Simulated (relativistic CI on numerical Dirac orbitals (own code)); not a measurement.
## Sg XLVIII: computed level list

Computed by Dirac-Coulomb-Breit CI, separate exchange-only KLI orbitals for each configuration, model QED, unscaled Slater integrals (own radial code, finite nucleus).

Configurations in the expansion (outside the closed core [Ar] 3d10): 4s2 4p6 4d10 4f13, 4s2 4p6 4d9 4f14, 4s2 4p6 4d10 4f12 5s, 4s2 4p6 4d10 4f11 5s2, 4s2 4p6 4d10 4f12 5p, 4s2 4p5 4d10 4f14, 4s2 4p6 4d10 4f11 5s 5p, 4s2 4p6 4d10 4f12 5d, 4s2 4p6 4d9 4f13 5s, 4s2 4p6 4d10 4f11 5p2, 4s2 4p6 4d10 4f11 5s 5d, 4s2 4p6 4d9 4f12 5s2, 4s 4p6 4d10 4f14, 4s2 4p6 4d8 4f14 5s, 4s2 4p6 4d10 4f12 5f, 4s2 4p6 4d10 4f11 5p 5d, 4s2 4p6 4d9 4f13 5p, 4s2 4p6 4d9 4f12 5s 5p, 4s2 4p6 4d8 4f14 5p, 4s2 4p6 4d10 4f12 6s, 4s2 4p6 4d10 4f12 5g, 4s2 4p6 4d9 4f12 5p2, 4s2 4p6 4d10 4f11 5d2, 4s2 4p6 4d8 4f13 5s2, 4s2 4p6 4d10 4f12 6p, 4s2 4p6 4d9 4f13 5d, 4s2 4p5 4d10 4f12 5s2, 4s2 4p6 4d8 4f14 5d, 4s2 4p5 4d10 4f13 5s, 4s2 4p5 4d9 4f14 5s, 4s2 4p6 4d10 4f12 6d, 4s2 4p6 4d10 4f12 7s, 4s2 4p6 4d9 4f13 6s, 4p6 4d10 4f14 5s. Levels of other configurations are missing.

The lowest level is 4s2 4p6 4d10 4f13 2F°_7/2, with 100 % of that term; Hund's rules for 4s2 4p6 4d10 4f13 give 2F° with J = 7/2, in agreement.

```
No.      Configuration  Term     J   E (eV)    %         jj configuration (%)
  1  4s2 4p6 4d10 4f13   2F°   7/2    0.000  100                4f7/2^7 (100)
  2  4s2 4p6 4d10 4f13   2F°   5/2   27.659  100        4f5/2^5 4f7/2^8 (100)
  3        4f12(3H) 5s    4H  13/2  355.504   93              4f7/2^6 5s (98)
  4        4f12(3H) 5s    2H  11/2  357.527   62              4f7/2^6 5s (98)
  5        4f12(3F) 5s    4F   9/2  357.745   62             4f7/2^6 5s (100)
  6        4f12(3F) 5s    2F   7/2  359.040   41             4f7/2^6 5s (100)
  7        4f12(1D) 5s    2D   5/2  365.627   52              4f7/2^6 5s (99)
  8        4f12(1D) 5s    2D   3/2  366.025   54              4f7/2^6 5s (98)
  9        4f12(3P) 5s    4P   1/2  377.908   43              4f7/2^6 5s (97)
 10        4f12(3H) 5s    4H  11/2  383.155   68     4f5/2^5 4f7/2^7 5s (100)
 11        4f12(3H) 5s    4H   9/2  383.160   73     4f5/2^5 4f7/2^7 5s (100)
 12        4f12(3F) 5s    4F   7/2  385.174   63     4f5/2^5 4f7/2^7 5s (100)
 13        4f12(1G) 5s    2G   9/2  385.787   38     4f5/2^5 4f7/2^7 5s (100)
 14        4f12(3F) 5s    4F   5/2  386.548   65      4f5/2^5 4f7/2^7 5s (99)
 15        4f12(3F) 5s    2F   7/2  386.885   56      4f5/2^5 4f7/2^7 5s (99)
 16        4f12(3P) 5s    4P   5/2  392.808   55      4f5/2^5 4f7/2^7 5s (98)
 17        4f12(3F) 5s    4F   3/2  393.262   38      4f5/2^5 4f7/2^7 5s (95)
 18        4f12(1I) 5s    2I  13/2  394.535   93      4f5/2^5 4f7/2^7 5s (98)
 19        4f12(1I) 5s    2I  11/2  394.688   92      4f5/2^5 4f7/2^7 5s (99)
 20        4f12(3P) 5s    4P   3/2  397.179   66      4f5/2^5 4f7/2^7 5s (99)
 21        4f12(3P) 5s    2P   1/2  398.594   69      4f5/2^5 4f7/2^7 5s (99)
 22        4f12(3H) 5s    4H   7/2  411.500   68      4f5/2^4 4f7/2^8 5s (99)
 23        4f12(3H) 5s    2H   9/2  412.809   47     4f5/2^4 4f7/2^8 5s (100)
 24        4f12(1D) 5s    2D   3/2  418.454   45      4f5/2^4 4f7/2^8 5s (96)
 25        4f12(1D) 5s    2D   5/2  418.797   43      4f5/2^4 4f7/2^8 5s (98)
 26        4f12(1S) 5s    2S   1/2  434.294   58      4f5/2^4 4f7/2^8 5s (97)
 27        4f12(3H) 5p   4G°  11/2  455.936   56           4f7/2^6 5p1/2 (98)
 28        4f12(3H) 5p   2I°  13/2  457.212   43           4f7/2^6 5p1/2 (98)
 29        4f12(1G) 5p   2F°   7/2  458.083   32          4f7/2^6 5p1/2 (100)
 30        4f12(3F) 5p   2G°   9/2  458.969   36          4f7/2^6 5p1/2 (100)
 31        4f12(1D) 5p   2D°   3/2  465.735   36           4f7/2^6 5p1/2 (98)
 32        4f12(1D) 5p   2F°   5/2  466.225   45           4f7/2^6 5p1/2 (99)
 33   4s2 4p6 4d9 4f14    2D   5/2  473.419  100                4d5/2^5 (100)
 34        4f12(1S) 5p   2P°   1/2  478.125   55           4f7/2^6 5p1/2 (97)
 35        4f12(3H) 5p   4I°  11/2  483.505   52  4f5/2^5 4f7/2^7 5p1/2 (100)
 36        4f12(3H) 5p   4G°   9/2  483.717   32  4f5/2^5 4f7/2^7 5p1/2 (100)
 37        4f12(3F) 5p   4G°   7/2  485.591   29  4f5/2^5 4f7/2^7 5p1/2 (100)
 38        4f12(1G) 5p   2H°   9/2  486.535   35  4f5/2^5 4f7/2^7 5p1/2 (100)
 39        4f12(3F) 5p   4F°   5/2  486.665   40  4f5/2^5 4f7/2^7 5p1/2 (100)
 40        4f12(3F) 5p   2F°   7/2  487.806   32  4f5/2^5 4f7/2^7 5p1/2 (100)
 41        4f12(3P) 5p   4P°   3/2  492.917   26   4f5/2^5 4f7/2^7 5p1/2 (97)
 42        4f12(3P) 5p   2D°   5/2  493.950   28   4f5/2^5 4f7/2^7 5p1/2 (97)
 43        4f12(1I) 5p   2K°  13/2  494.761   68   4f5/2^5 4f7/2^7 5p1/2 (98)
 44        4f12(1I) 5p   2H°  11/2  495.558   60   4f5/2^5 4f7/2^7 5p1/2 (98)
 45        4f12(3P) 5p   4P°   1/2  496.803   52  4f5/2^5 4f7/2^7 5p1/2 (100)
```

Energies count from the lowest computed level; ° marks odd parity. Percentages are summed over parent terms; the parents shown are those of the largest component, closed shells are left out there. Filled j subshells are mostly left out of the jj labels.

The mean weight of the leading LS term, summed over parents, in these 45 levels is 56 %, and that of the leading jj configuration (from the same eigenvectors) 99 %, so jj coupling describes them better and the LS labels are nominal.

At this charge energies of transitions that change n are usually good to better than 1 %, and those within a shell (Δn = 0) to a few per cent.

LS names give the leading component of a level, which can be under half, so a name can repeat, a term be missing and a line seem to break the LS rules.

Run time: the run behind this took 17 s of wall time on one thread (processor not recorded).
